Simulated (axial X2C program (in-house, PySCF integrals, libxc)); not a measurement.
# MdNC⁺: the levels of the configuration f13 s0

Calculated with an in-house all-electron X2C program for linear molecules (integrals from PySCF): two-component X2C with atomic mean-field Coulomb and Gaunt terms, basis Md dyall-v3z, N dyall-v3z, C dyall-v3z (cores contracted in-house). Orbitals come from Hartree–Fock averaged over the configuration Md f13 s0; CI then distributes these electrons over the f, s shells of Md.

Md–N–C held linear, bonds 2.190 and 1.170 Å (the second held) (near the minimum of the configuration average).

Lowest levels of this model:

```
  Ω  energy (cm⁻¹)    g∥  configuration
1/2              0  1.18       100% f13
3/2            549  3.47       100% f13
5/2           1301  5.75       100% f13
7/2           2305  8.00       100% f13
1/2          15943  0.82       100% f13
3/2          16781  2.53       100% f13
```

g∥ is the magnitude of 2⟨Lz + ge Sz⟩ for the +Ω component.

(1) From Ω and g∥ of the lowest level, whose 2⟨Lz + ge Sz⟩ is positive, find ⟨Sz⟩ and ⟨Lz⟩ (ge = 2.0023).

Occupations of the active spinors in the lowest level by ω, shell by shell in order of energy: -7/2: 1.00; -5/2: 1.00 1.00; -3/2: 1.00 1.00; -1/2: 1.00 0.00 0.00; 1/2: 1.00 1.00 0.00; 3/2: 1.00 1.00; 5/2: 1.00 1.00; 7/2: 1.00. The leading determinant has weight 1.00 among 67.

This point took 4.1 s on 1 thread of AMD EPYC 7R43 64-Core Processor (Zen 3), with other jobs on the host.

There is no dynamic correlation: spin–orbit spacings and, for f shells, spacings inside one term are the most reliable numbers, splittings between terms come out too wide, and energies between configurations are not reliable, so the lowest level need not be the ground state of the molecule. At most 4 roots were kept for each Ω > 0 (twice that for Ω = 0) within 2.2 eV of the lowest, so higher up levels can be missing between those listed; levels with Ω > 0 are doubly degenerate and listed once, Ω = 0 levels singly. States that fill the shells left empty in the average are placed too high. The molecule was held linear; bending was not examined.

## Answers

(1) Ω = ⟨Lz⟩ + ⟨Sz⟩ = 1/2 and ⟨Lz⟩ + ge⟨Sz⟩ = 0.590, so ⟨Sz⟩ = 0.09 and ⟨Lz⟩ = 0.41.
